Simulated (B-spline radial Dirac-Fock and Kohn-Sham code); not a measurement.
## Scattering functions of Sr

System: atomic strontium in the configuration 1s2 2s2 2p6 3s2 3p6 3d10 4s2 4p6 5s1 5p1 (an excited configuration).

The run's input, task.json:

```json
{"items": [{
  "Z": 38,
  "q": 0,
  "cfg": [[1, 0, 2], [2, 0, 2], [2, 1, 6], [3, 0, 2], [3, 1, 6], [3, 2, 10], [4, 0, 2], [4, 1, 6], [5, 0, 1], [5, 1, 1]],
  "A": 88,
  "rrms": 4.224,
  "do": ["scatter"],
  "s": [0.0, 0.05, 0.1, 0.15, 0.2, 0.25, 0.3, 0.35, 0.4, 0.45, 0.5, 0.6, 0.7, 0.8, 0.9, 1.0, 1.1, 1.2, 1.4, 1.6, 1.8, 2.0, 2.5, 3.0, 3.5, 4.0, 5.0, 6.0],
  "pz": [0, 0.1, 0.14, 0.21, 0.3, 0.43, 0.63, 0.9, 1.3, 1.9, 2.7, 3.9, 5.6, 8.1, 12.0, 17.0, 24.0, 35.0, 51.0, 73.0, 110.0],
  "hv_scatter": [2000, 8047.8, 10000, 17479.3, 20000, 200000, 500000, 1000000]
}]}
```

Run with: `python xray_run.py task.json out`

Model: relativistic Hartree-Fock (Dirac-Fock) wave functions, averaged over the configuration. Program: a radial finite-basis atomic code. f₀ is the Fourier transform of the spherical electron density, S the Waller-Hartree incoherent function, and s = sin θ/λ.

```
s (Å⁻¹)      f₀       S
      0  38.000   0.000
   0.05  36.649   1.737
    0.1  34.346   3.788
   0.15  32.184   5.617
    0.2  30.026   7.418
   0.25  27.883   9.114
    0.3  25.876  10.702
   0.35  24.083  12.180
    0.4  22.513  13.528
   0.45  21.134  14.736
    0.5  19.899  15.815
    0.6  17.697  17.696
    0.7  15.704  19.358
    0.8  13.874  20.880
    0.9  12.230  22.279
      1  10.805  23.559
    1.1   9.611  24.723
    1.2   8.638  25.776
    1.4   7.249  27.575
    1.6   6.375  29.016
    1.8   5.785  30.176
      2   5.324  31.130
    2.5   4.320  32.926
      3   3.401  34.170
    3.5   2.648  35.030
      4   2.102  35.623
      5   1.493  36.355
      6   1.219  36.805
```

f₀ starts at the number of electrons, 38, and has fallen to half at s ≈ 0.54 Å⁻¹. The sum of ⟨r²⟩ over the electrons is 89.09 bohr². It fixes the forward electron scattering factor, f_e(0) = (a₀/3)Σ⟨r²⟩ = 15.714 Å.

Values without a named source are computed, but for edge energies of neutral atoms, which are taken from tables.
